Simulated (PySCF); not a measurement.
Unknown compound

An unknown has the formula C₄H₅F₃O₂Si. Its calculated NMR data are:

$^{1}$H NMR (300 MHz, computed): δ 8.17 (s, 1H), 6.02 (m, 1H), 4.61 (s, 3H).

$^{13}$C{$^{1}$H} NMR (computed): δ 166.3 (CH), 165.3 (C), 131.1 (C), 126.2 (CH).

[PySCF 2.14: shielding tensors at PBE0/pcSseg-1 (GIAO); coordinates at the GFN2-xTB level; relativity neglected; isolated molecule; one computed conformer; averaged over atoms made equivalent by symmetry, fast rotation or ring inversion]

Referencing at the same level of theory: $^{1}$H (σ = 31.72 ppm) and $^{13}$C (σ = 186.93 ppm) vs TMS.

Question: Choose the structure that fits.
A. O=C/C(=C/C(F)(F)F)[SiH2]O
B. O=C/C(=C/C(F)(F)F)O[SiH3]
C. O=CO/C([SiH3])=C\C(F)(F)F
D. O=C/C([SiH3])=C/OC(F)(F)F

Answer: C. 

1. Rings plus π bonds: 2 (no ring in the answer).
2. 4 carbon signals for 4 carbons: no two carbons are equivalent.
3. Carbon types of the structure: 2 × C, 2 × CH, leaving 3 H on heteroatoms.
4. δC 166.3: ester carbonyl carbon; lone-pair donation from the attached heteroatom keeps it upfield of a ketone carbonyl.
5. δC 165.3: alkene carbon bearing oxygen; an sp2 carbon further deshielded by the attached heteroatom.
6. δC 131.1: CF3 carbon; 3 electronegative neighbours deshield it.
7. δC 126.2: β carbon of an enol-ether or enamine type C=C.
8. δH 6.02: hydrogen on a β carbon of an enol-ether or enamine type C=C; attached to an sp2 carbon and in the plane of the double bond.

The others: O=C/C(=C/C(F)(F)F)O[SiH3] has carbons computed at 190.5, 158.1, 132.7, 115.5; O=C/C(=C/C(F)(F)F)[SiH2]O has carbons computed at 199.7, 168.2, 142.2, 133.4; O=C/C([SiH3])=C/OC(F)(F)F has carbons computed at 196.1, 170.9, 130.6, 130.2.

Splittings by $^{19}$F in the carbon and heteronuclear signals aren't shown, as no couplings were computed. Shifts are as computed. Against solution values, carbons near 30 ppm lie about +3 ppm off and those near 130 ppm about +5 ppm. Of 1211 compounds with measured shifts, 218 miss one by over three times the rms of a fit or turn the order of signals round; such compounds aren't used in these exercises. No couplings were computed; multiplicities are counted from neighbouring protons, with m where these are inequivalent, close in shift, in a saturated or five-membered ring or joined by F or P, and br s for small geminal =CH2 splittings.

Timing: 4 timed runs behind this (PBE0/pcSseg-1 NMR shielding; inputs of 15 atoms) took 63 s to 2.4 min of wall time each, on one thread of various Arm Neoverse and Intel Xeon processors. The hosts were shared with other jobs.
